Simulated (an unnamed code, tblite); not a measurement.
Cost and result up the ladder for (H2Al-mu-OMe)3 (C₃H₁₅Al₃O₃) (24 atoms). Total charge 0; singlet. Geometry: PBE-D4/def2-SVP.

```xyz
24

Al   -0.373    0.474    1.789
H     0.411    0.935    3.107
H    -1.966    0.365    1.689
O     0.381   -1.134    1.191
C     1.653   -1.574    1.722
Al   -0.405   -2.133   -0.206
H     0.667   -3.247   -0.615
H    -1.939   -2.462    0.105
O    -0.417   -0.690   -1.420
C    -1.502   -0.583   -2.360
Al    0.836    0.693   -1.223
H     2.250    0.012   -0.917
H     0.586    1.739   -2.413
O     0.186    1.529    0.328
C    -0.167    2.921    0.361
H     1.942   -0.910    2.561
H     1.567   -2.614    2.096
H     2.428   -1.526    0.931
H    -1.416   -1.371   -3.137
H    -2.473   -0.694   -1.835
H    -1.462    0.407   -2.856
H    -0.047    3.360   -0.649
H     0.487    3.465    1.074
H    -1.227    3.041    0.674
```

The unnamed code on 4 threads of Arm Neoverse V2 on a shared host; xTB runs through tblite. Times are rough, summed over both states, and most runs start from the orbitals of an earlier one. PBE0-D4/def2-TZVP serves as the yardstick here, not as an exact answer. The other state is a doublet.

The xTB rows come from tblite. B3LYP takes the VWN-RPA correlation.

Raw xTB energies of ions are shifted by several eV.

| level | functions | wall time | vertical IE (eV) | difference from PBE0-D4/def2-TZVP (eV) |
| --- | --- | --- | --- | --- |
| GFN2-xTB | 66 | – | 12.65 | 3.29 |
| GFN1-xTB | 81 | – | 13.31 | 3.94 |
| PBE-D4/def2-TZVP | 387 | 20 s | 8.71 | -0.66 |
| B3LYP-D4/def2-TZVP | 387 | 51 s | 9.34 | -0.02 |
| PBE0-D4/def2-TZVP | 387 | 53 s | 9.36 | 0.00 |
